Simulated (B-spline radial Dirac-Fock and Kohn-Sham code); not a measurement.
Photoemission from Hs³⁺ at 5480 eV, detector at θ = 30°, φ = 0°

System: Hs³⁺, [Rn] 5f14 6d4 7s1 (predicted ground configuration). Method: Dirac-Hartree-Slater photoionisation with a Latter tail; cross sections with all multipoles, angular parameters from the dipole term and its interference with E2. Computed with a radial atomic solver. Thresholds are orbital energies of the model. For linearly polarised light dσ/dΩ = σ/(4π) [1 + β P₂(cos θ) + (δ + γ cos²θ) sin θ cos φ], with θ from the polarisation vector and φ the angle between the beam and the projection of the electron momentum on the plane normal to the polarisation. The dipole factor is 1 + βP₂ and the non-dipole term is the rest of the bracket. Open shells are filled statistically over j.

Input file task.json (cfg lists n, l and occupation; rrms is the nuclear radius in fm):

```json
{"items": [{
  "Z": 108,
  "q": 3,
  "cfg": [[1, 0, 2], [2, 0, 2], [2, 1, 6], [3, 0, 2], [3, 1, 6], [3, 2, 10], [4, 0, 2], [4, 1, 6], [4, 2, 10], [4, 3, 14], [5, 0, 2], [5, 1, 6], [5, 2, 10], [5, 3, 14], [6, 0, 2], [6, 1, 6], [6, 2, 4], [7, 0, 1]],
  "A": 269,
  "rrms": 5.9666,
  "do": "xps",
  "hv": [56.7, 67.9, 71.0, 71.4, 107.0, 109.0, 150, 200, 400, 484.0, 812.0, 966.0, 1253.6, 1590.0, 2000, 2750.0, 3220.0, 3240.0, 4000, 4080.0, 4090.0, 5470.0, 5480.0, 6000, 6440.0, 9220.0, 11700.0, 12000, 12500.0]
}]}
```

Command: `python xray2_run.py task.json out`

| subshell | threshold (eV) | σ (kb) | β | γ | δ | dipole factor | non-dipole term | dσ/dΩ (kb/sr) |
| --- | --- | --- | --- | --- | --- | --- | --- | --- |
| 4s | 2635.5 | 5.00 | 1.26 | 1.16 | -0.001 | 1.784 | +0.435 | 0.884 |
| 4p1/2 | 2416.7 | 5.78 | 1.47 | 0.73 | -0.029 | 1.919 | +0.260 | 1.00 |
| 4p3/2 | 1812.9 | 19.6 | 1.40 | 0.10 | -0.006 | 1.876 | +0.035 | 2.98 |
| 4d3/2 | 1467.0 | 23.1 | 1.25 | -0.04 | 0.044 | 1.782 | +0.008 | 3.29 |
| 4d5/2 | 1365.2 | 30.9 | 1.38 | 0.07 | 0.035 | 1.860 | +0.043 | 4.69 |
| 4f5/2 | 908.9 | 14.4 | 1.09 | 0.71 | 0.173 | 1.678 | +0.351 | 2.33 |
| 4f7/2 | 879.2 | 17.4 | 1.05 | 0.76 | 0.175 | 1.658 | +0.372 | 2.81 |
| 5s | 685.1 | 1.72 | 1.37 | 0.83 | -0.007 | 1.854 | +0.309 | 0.297 |
| 5p1/2 | 588.7 | 1.94 | 1.65 | 0.35 | -0.034 | 2.028 | +0.113 | 0.331 |
| 5p3/2 | 420.3 | 5.58 | 1.53 | 0.01 | -0.005 | 1.953 | +0.001 | 0.868 |
| 5d3/2 | 278.2 | 5.37 | 1.37 | 0.06 | 0.048 | 1.858 | +0.046 | 0.814 |
| 5d5/2 | 253.7 | 7.07 | 1.43 | 0.18 | 0.037 | 1.897 | +0.087 | 1.12 |
| 5f5/2 | 88.39 | 2.36 | 1.11 | 0.78 | 0.163 | 1.693 | +0.372 | 0.387 |
| 5f7/2 | 83.58 | 2.81 | 1.06 | 0.83 | 0.164 | 1.666 | +0.392 | 0.460 |
| 6s | 144.8 | 0.414 | 1.39 | 0.75 | -0.009 | 1.868 | +0.278 | 0.0707 |
| 6p1/2 | 111.6 | 0.418 | 1.68 | 0.28 | -0.033 | 2.047 | +0.088 | 0.0709 |
| 6p3/2 | 78.75 | 1.03 | 1.55 | 0.00 | -0.004 | 1.969 | -0.003 | 0.161 |
| 6d3/2 | 40.58 | 0.252 | 1.39 | 0.08 | 0.049 | 1.870 | +0.054 | 0.0386 |
| 6d5/2 | 37.75 | 0.317 | 1.44 | 0.21 | 0.037 | 1.902 | +0.095 | 0.0504 |
| 7s | 37.04 | 0.0348 | 1.39 | 0.74 | -0.009 | 1.871 | +0.272 | 0.00593 |
